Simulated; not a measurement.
One change: `C=N[SiH](N)Cl` becomes `C=C[SiH](N)Cl`.

PBE0-D4/def2-TZVP geometries, multiplicity 1. Each molecule was computed in one conformer, which needn't be the lowest.

| property | `C=N[SiH](N)Cl` |
| --- | --- |
| HOMO energy (ωB97M-V/def2-TZVPP) / eV | -9.62 |
| size of the dipole moment (ωB97M-V/def2-TZVPP) / D | 1.69 |
| ideal-gas entropy at 298 K and 1 bar (rigid rotor, harmonic PBE0-D4/def2-TZVP) / J/(mol·K) | 354 |
| HOMO–LUMO gap (PBE/def2-TZVPP) / eV | 3.72 |
| HOMO–LUMO gap (PBE0/def2-TZVPP) / eV | 6.23 |
| HOMO energy (PBE/def2-TZVPP) / eV | -5.90 |

Problem. Give the same properties after the change, and the shifts. (Best estimate.)

Solution. The program gave:
```csv
property,`C=C[SiH](N)Cl`,shift
HOMO energy (ωB97M-V/def2-TZVPP) / eV,-10.21,-0.59
size of the dipole moment (ωB97M-V/def2-TZVPP) / D,1.82,0.13
"ideal-gas entropy at 298 K and 1 bar (rigid rotor, harmonic PBE0-D4/def2-TZVP) / J/(mol·K)",349,-5
HOMO–LUMO gap (PBE/def2-TZVPP) / eV,4.74,1.02
HOMO–LUMO gap (PBE0/def2-TZVPP) / eV,7.15,0.92
HOMO energy (PBE/def2-TZVPP) / eV,-6.44,-0.54
```

With PBE0 the HOMO falls by 0.57 eV and the LUMO rises by 0.36 eV, so the gap widens by about 0.93 eV. PBE moves the HOMO by -0.54 eV and ωB97M-V by -0.59 eV. The zero-point energy changes by 31.9 kJ/mol with +3 modes. Dipoles are sizes alone; their direction can turn.

Positive LUMOs are unbound, so they and the gaps depend on the basis.

Wall times of runs on species here (10 to 11 atoms): PBE0-D4/def2-TZVPP single point (2 runs), 2.9 to 3.5 s each; B97M-V/def2-TZVPP single point (2 runs), 8 s each; wB97M-V/def2-TZVPP single point (2 runs), 11 to 13 s each; PBE0-D4/def2-TZVP relaxation (2 runs), 34 to 68 s each; PBE0-D4/def2-TZVP vibrational analysis (2 runs), 2.2 to 2.9 min each. They ran on 4 threads of Arm Neoverse V2 (where recorded). Some hosts were shared, and the program was a development build.
